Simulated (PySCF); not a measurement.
**CH$_{4}$Si$_{3}$ (charge 0, multiplicity 1)**

Level of theory: B3LYP-D3(BJ)/def2-TZVP (PySCF). In this run the bonds changed from the drawn structure [SiH2]=[Si]1C=[SiH]1.

```json
{
 "HOMO": "-5.87 eV",
 "dipole_moment": "1.19 D",
 "LUMO": "-2.32 eV",
 "HOMO–LUMO gap": "3.55 eV",
 "total_energy": "-24735.80 eV",
 "cost": "around 50 core-seconds (rough)"
}
```

```xyz
8

Si     1.4279     0.1662    -0.2180
Si    -0.1343     1.2027     1.3605
C     -1.4614     0.5385     0.3236
Si    -0.6108    -0.8319    -0.4028
H      2.6455    -0.5990     0.1476
H      1.7215     1.0321    -1.3819
H     -2.5208     0.7407     0.4177
H     -1.0677    -2.2492    -0.2468
```
